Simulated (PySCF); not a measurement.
C₂H₁₀AlN, neutral, multiplicity 1. Atoms are numbered in the order given.

```xyz
14

Al     0.5015     0.1988     0.0000
H      2.0756    -0.1327     0.0000
C     -0.2880     0.8553     1.6989
H      0.0428     0.2826     2.5848
H      0.0017     1.9047     1.8890
H     -1.3939     0.8396     1.6914
C     -0.2880     0.8553    -1.6989
H      0.0017     1.9047    -1.8890
H      0.0428     0.2826    -2.5848
H     -1.3939     0.8396    -1.6914
N     -0.2067    -1.7708     0.0000
H      0.1181    -2.2827    -0.8239
H      0.1181    -2.2827     0.8239
H     -1.2292    -1.8081     0.0000
```

Coordinates come from a B3LYP-D3(BJ)/def2-SVP optimisation. The structure was generated by enumeration; whether it is a known compound was not checked.

Computed with B3LYP/def2-TZVP in PySCF.

Atomic charges (e):

| atom | Löwdin | Mulliken |
|---|---|---|
| Al1 | -0.05 | 0.46 |
| H2 | -0.13 | -0.17 |
| C3 | -0.52 | -0.58 |
| H4 | 0.12 | [?] |
| H5 | 0.13 | [?] |
| H6 | 0.12 | [?] |
| C7 | -0.52 | -0.58 |
| H8 | 0.13 | [?] |
| H9 | 0.12 | [?] |
| H10 | 0.12 | [?] |
| N11 | -0.07 | [?] |
| H12 | 0.18 | [?] |
| H13 | 0.18 | [?] |
| H14 | 0.18 | [?] |

**Question.** What belongs in the gaps? (An estimate is asked for; the answer gives what the named calculation found.)

**Answer.** 
- H4, Mulliken: 0.09
- H5, Mulliken: 0.11
- H6, Mulliken: 0.09
- H8, Mulliken: 0.11
- H9, Mulliken: 0.09
- H10, Mulliken: 0.09
- N11, Mulliken: -0.53
- H12, Mulliken: 0.27
- H13, Mulliken: 0.27
- H14, Mulliken: 0.27
